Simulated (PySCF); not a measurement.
Screening by computed properties: pick the candidate that meets the target.

Each SMILES stands for a single optimised conformer of the isolated species, non-relativistic unless stated; the electronic structure was computed with PySCF and density fitting.

The conformers computed, where there is a choice (atom-mapped SMILES and torsion angles):
- `[SiH3:1][SiH2:2][CH2:3][SiH2:4][PH2:5]`: Si1–Si2–C3–Si4 86°, Si2–C3–Si4–P5 -51°, H–P5–Si4–C3 -164°, H–P5–Si4–C3 -71°
- `[CH3:1]/[CH:2]=[C:3](\[CH2:4][CH3:5])[C:6](=[O:7])[Cl:8]`: C2–C3–C4–C5 89°, C2–C3–C6–O7 175°
- `[CH3:1][PH+:2]([CH3:3])[CH2:4][CH2:5][C:6]#[N:7]`: C1–P2–C4–C5 -173°, P2–C4–C5–C6 -41°
- `[CH3:1][SiH2:2][Si@H:3]([SiH3:4])[PH2:5]`: C1–Si2–Si3–Si4 -49°, H–P5–Si3–Si2 57°, H–P5–Si3–Si2 -36°
- `[CH3:1][N:2]([CH3:3])[P+:4]1([CH3:5])[CH:6]=[CH:7]1`: C1–N2–P4–C5 164°

The conformers of `O=C(Cl)C1CCCC1` aren't listed.

(1) Wanted: lowest triplet excitation (Tamm–Dancoff) between 3 eV and 4.8 eV (TDA B3LYP/def2-SVPD) and HOMO–LUMO gap below 5.8 eV (B3LYP/def2-SVPD), at GFN2-xTB geometries. Which candidate meets both?
A. `C1CCC(C1)C(=O)Cl`
B. `C/C=C(\CC)C(=O)Cl`
C. `CC#Cc1c[nH+]ccn1`
D. `[SiH3][SiH2]C[SiH2]P`
E. `C[SiH2][Si@H]([SiH3])P`
F. `C[PH+](C)CCC#N`

(2) Wanted: lowest singlet excitation between 5 eV and 5.6 eV (TDDFT B3LYP/def2-SVPD) and HOMO energy below -8 eV (B3LYP/def2-SVPD), at GFN2-xTB geometries. Which candidate meets both?
A. `CN(C)[P+]1(C)C=C1`
B. `C[SiH2][Si@H]([SiH3])P`
C. `C[PH+](C)CCC#N`
D. `n1c(c[nH+]cc1)C#CC`
E. `C/C=C(\CC)C(=O)Cl`
F. `O=C(Cl)C1CCCC1`
G. `[SiH3][SiH2]C[SiH2]P`

(3) Wanted: static isotropic polarisability between 90 au and 100 au (B3LYP/def2-SVPD) and electronic spatial extent ⟨r²⟩ about the centre of nuclear charge below 1500 bohr² (B3LYP/def2-SVPD), at GFN2-xTB geometries. Which candidate meets both?
A. `C[PH+](C)CCC#N`
B. `C/C=C(\CC)C(=O)Cl`
C. `[Si@@H](P)([SiH2]C)[SiH3]`
D. `CN(C)[P+]1(C)C=C1`
E. `[SiH2](C[SiH2][SiH3])P`

## Answers

(1) B. Computed values:
| species | lowest triplet excitation (Tamm–Dancoff) | HOMO–LUMO gap |
| --- | --- | --- |
| CC#Cc1c[nH+]ccn1 | 2.43 eV | 3.81 eV |
| C/C=C(\CC)C(=O)Cl | 3.46 eV | 5.56 eV |
| C1CCC(C1)C(=O)Cl | 4.65 eV | 6.88 eV |
| C[SiH2][Si@H]([SiH3])P | 4.91 eV | 6.10 eV |
| [SiH3][SiH2]C[SiH2]P | 5.35 eV | 6.65 eV |
| C[PH+](C)CCC#N | 6.45 eV | 8.93 eV |

(2) F. Computed values:
```
               species  lowest singlet excitation  HOMO energy
    n1c(c[nH+]cc1)C#CC                    3.22 eV    -11.32 eV
     C/C=C(\CC)C(=O)Cl                    4.41 eV     -7.73 eV
     CN(C)[P+]1(C)C=C1                    4.57 eV    -11.43 eV
        O=C(Cl)C1CCCC1                    5.14 eV     -8.21 eV
C[SiH2][Si@H]([SiH3])P                    5.30 eV     -6.93 eV
  [SiH3][SiH2]C[SiH2]P                    5.84 eV     -7.17 eV
        C[PH+](C)CCC#N                    7.61 eV    -13.36 eV
```

(3) B. Computed values:
```csv
species,static isotropic polarisability,electronic spatial extent ⟨r²⟩ about the centre of nuclear charge
C[PH+](C)CCC#N,78.8 au,1025 bohr²
CN(C)[P+]1(C)C=C1,82.3 au,931 bohr²
C/C=C(\CC)C(=O)Cl,92.8 au,1341 bohr²
[SiH2](C[SiH2][SiH3])P,123.9 au,1466 bohr²
[Si@@H](P)([SiH2]C)[SiH3],131.6 au,1535 bohr²
```

Run times: 7 timed runs behind this (TDDFT B3LYP/def2-SVPD; inputs of 16 to 18 atoms) needed 53 to 94 s of wall time each (median 62 s), on one thread of various Arm Neoverse and Intel Xeon processors (where recorded). Some hosts were shared with other jobs.
